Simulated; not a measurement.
```yaml
crystal:
  periodic: [false, false, false]
  atoms:
    - {symbol: B, position_ang: [-0.977171, 1.488576, -0.506114]}
    - {symbol: Si, position_ang: [0.198242, -0.127511, -0.585934]}
    - {symbol: C, position_ang: [0.802317, -0.852972, 1.017925]}
    - {symbol: Cl, position_ang: [-1.269265, -1.374563, -1.394844]}
    - {symbol: H, position_ang: [-1.087016, 2.222437, -1.442395]}
    - {symbol: H, position_ang: [-1.687639, 1.667740, 0.439192]}
    - {symbol: H, position_ang: [1.310107, -0.081157, -1.571921]}
    - {symbol: H, position_ang: [-0.018240, -0.952112, 1.731214]}
    - {symbol: H, position_ang: [1.246873, -1.837456, 0.856762]}
    - {symbol: H, position_ang: [1.564893, -0.204084, 1.459114]}
basis:
  gaussian: {orbitals: aug-cc-pVTZ, fitting: {mean_field: def2-universal-jkfit}}
total_charge: 1
magnetization: {spin_polarized: true, initial_magnetization: 1}
hamiltonian: {xc: {name: HF}}
correlation: {method: mp2, frozen_orbitals: {B: 0}}
output: {forces: true}
```

```sh
$ dft run in.yaml --threads 2 --pin off --events-out ev --progress --plain --max-ram 4352MiB
```

Shortened log:

```
Functional definition: HF
Error: "frozen_orbitals" has no count for Si
```

In this input frozen orbitals are typed for one element alone, and the program wants a count for each. The input was rejected before any iteration.
